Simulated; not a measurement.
Reactions of F₂H₄O₂Si₂, SMILES `O[Si](F)(F)O[SiH3]`.

Program: an electronic-structure code. Geometries: PBE0-D4/def2-TZVP. ΔE: electronic, gas phase. CCSD(T)/CBS is the MP2 limit (def2-TZVPP, def2-QZVPP) plus CCSD(T) − MP2 in def2-TZVPP, frozen cores. This one scheme is used for every species, atoms too. Open shells (•) are unrestricted, without spin–orbit coupling. Spin–orbit coupling would lower the free atoms: a little for F. For Br outer-core shells are correlated without core-valence functions, so the limit isn't a true one: a few kJ/mol of doubt a bond, and 10 to 20 or more in all where bonds break to atoms. Scalar relativity is left out up to krypton. One conformer a species, not always the lowest.

(1) Order these by ΔE at CCSD(T)/CBS, lowest first. (An estimate is asked.)
A. `O[Si](F)(F)O[SiH3]` → `OF` + `F[Si]O[SiH3]`
B. `O[Si](F)(F)O[SiH3]` + `N=C([SiH3])O[SiH3]` → `O[Si](F)(O[SiH3])O[SiH3]` + `N=C(F)[SiH3]`
C. `O[Si](F)(F)O[SiH3]` + SiH₄ → `O[Si](F)(F)[SiH3]` + silanol
D. `O[Si](F)(F)O[SiH3]` + HBr → `O[Si](F)(Br)O[SiH3]` + H–F
E. `O[Si](F)(F)O[SiH3]` + `CC1=CC1` → `F[SiH](F)O[SiH3]` + `CC1=C(O)C1`
F. `O[Si](F)(F)O[SiH3]` + `N[SiH2][AlH2]` → `N[Si](O)(F)F` + `[AlH2][SiH2]O[SiH3]`
G. `O[Si](F)(F)O[SiH3]` → `O[Si@H](F)[Si@H](O)F`
H. `O[Si](F)(F)O[SiH3]` → F• + `O[Si](F)O[SiH3]`•

Largest T1 diagnostic: 0.014, for `N=C([SiH3])O[SiH3]`.

Results:

(1) F (+0.6 kcal/mol), B (+11.1 kcal/mol), D (+14.4 kcal/mol), C (+34.7 kcal/mol), G (+40.6 kcal/mol), E (+44.8 kcal/mol), H (+168.9 kcal/mol), A (+202.5 kcal/mol).

Wall times of runs on species here (2 to 14 atoms): PBE0-D4/def2-TZVPP single point (20 runs), 0.15 to 7 s each on 2 to 4 threads, plus one NVIDIA H100 GPU for 2 of the runs; PBE0-D4/def2-TZVP vibrational analysis (14 runs), 1.2 s to 3.2 min each on 2 to 4 threads, plus one NVIDIA H100 GPU for one of the runs. They ran on various AMD EPYC, Arm Neoverse and Intel Xeon processors (where recorded). Some hosts and some GPUs were shared, and the program was a development build.
